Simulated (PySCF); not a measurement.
**Dy(Cp)2(NH2) at several levels of theory**

Computed with PySCF 2.14.0 (density fitting, no spin-orbit coupling) at the geometry relaxed with r2SCAN:

```xyz
24
Dy(Cp)2(NH2) (singlet in the valence; each metal's 4f electrons, 9 of them, lie in its core potential, out of spins and levels)
Dy    0.0000    0.0000   -0.2097
C     2.2350   -1.1741    0.6999
C     2.6616   -0.3369   -0.3682
C     2.4695    1.0111    0.0292
C     1.9264    1.0096    1.3460
C     1.7910   -0.3417    1.7622
H     2.2806   -2.2659    0.7160
H     3.0714   -0.6730   -1.3221
H     2.7151    1.8941   -0.5647
H     1.6909    1.8912    1.9467
H     1.4163   -0.6806    2.7301
C    -2.2350    1.1741    0.6999
C    -2.6616    0.3369   -0.3682
C    -2.4695   -1.0111    0.0292
C    -1.9264   -1.0096    1.3460
C    -1.7910    0.3417    1.7622
H    -2.2806    2.2659    0.7160
H    -3.0714    0.6730   -1.3221
H    -2.7151   -1.8941   -0.5647
H    -1.6909   -1.8912    1.9467
H    -1.4163    0.6806    2.7301
N     0.0000    0.0000   -2.3850
H    -0.8125   -0.0184   -3.0031
H     0.8125    0.0184   -3.0031
```

```csv
level,basis,state,HOMO (eV),gap (eV),charge on Dy1 (e),population of f-type functions on Dy1 (polarisation alone where 4f lies in the core),dipole about the centre of mass (D),largest force component (eV/Å)
r2SCAN,"Dy lcecp-1-SVP with ECP55, C def2-SVP, H def2-SVP, N def2-SVP",singlet,-5.29,3.58,0.77,0.05,0.33,0.02
B3LYP,the same,singlet,-6.03,4.68,0.62,0.05,0.18,0.13
PBE,the same,singlet,-5.02,3.14,0.55,0.05,0.33,0.30
wB97X,the same,singlet,-8.74,9.34,0.76,0.05,0.15,0.23
```

In the lcecp rows the 4f levels are missing from HOMO and gap, and the state counts the valence alone.

Charges are Mulliken's, which hang on the basis. The relaxation used the grid (50, 194), these runs (75, 302) or, all-electron (x2c bases, spin-free X2C Hamiltonian), (99, 590).

Problem. What does PBE0 with Dy lcecp-1-SVP with ECP55, C def2-SVP, H def2-SVP, N def2-SVP give here?

Solution. state singlet, HOMO (eV) -6.27, gap (eV) 5.17, charge on Dy1 (e) 0.80, population of f-type functions on Dy1 (polarisation alone where 4f lies in the core) 0.05, dipole about the centre of mass (D) 0.18, largest force component (eV/Å) 0.20. Time: 52 s on 4 threads of Arm Neoverse N1, on a shared host, from an already converged density.

In the first row's basis the gap widens with exact exchange: 3.1 to 3.6 eV for PBE, r2SCAN (none); 4.7 to 5.2 eV for B3LYP, PBE0 (a fixed share); 9.3 eV for wB97X (rising or full at long range).

No frequency check is given that shows the relaxed geometry to be a minimum. An lcecp potential fixes the number of 4f electrons, so in runs with it no electron can move into or out of that shell.
